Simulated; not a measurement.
Values are calculated unless marked as measured or tabulated.
Ge2+, 30 electrons, occupied as [Ar] 3d10 4f2 (not the ground configuration). Level of theory: non-relativistic Kohn-Sham, PBE, spin-polarised, spherical densities, point nucleus; open shells are filled with parallel spins first (a radial shooting solver on a logarithmic mesh with Libxc functionals).

Unscreened Slater integrals over Kohn-Sham orbitals (cm^-1). They are taken over the spin-up orbitals.

integral    value
F0(4f,4f)   41617
F2(4f,4f)   23055
F4(4f,4f)   15353
F6(4f,4f)   11345
F0(4f,3d)   52230
F2(4f,3d)  2956.4
F4(4f,3d)  632.40
G1(4f,3d)  534.23
G3(4f,3d)  300.28
G5(4f,3d)  204.20
F0(4f,3p)   52246
F2(4f,3p)  2348.9
G2(4f,3p)  160.54
G4(4f,3p)  102.60
F0(4f,3s)   52249
G3(4f,3s)  97.593
F0(3d,3d)  283190
F2(3d,3d)  132870
F4(3d,3d)   83027
F0(3d,3p)  292520
F2(3d,3p)  139240
G1(3d,3p)  170350
G3(3d,3p)  104400
F0(3d,3s)  295560
G2(3d,3s)  128880
F0(3p,3p)  304940
F2(3p,3p)  152640
F0(3p,3s)  308050
G1(3p,3s)  203690
F0(3s,3s)  311560

Derived for the open shells (J is the average intra-shell exchange parameter used in DFT+U). 4f: F4/F2 = 0.666, F6/F2 = 0.492, J = (286 F2 + 195 F4 + 250 F6)/6435 = 1931 cm^-1.

Time and hardware: the calculation behind this needed 0.16 s (wall time) on one thread of Intel Xeon Platinum 8488C. The host was shared with other jobs, which can slow a run.
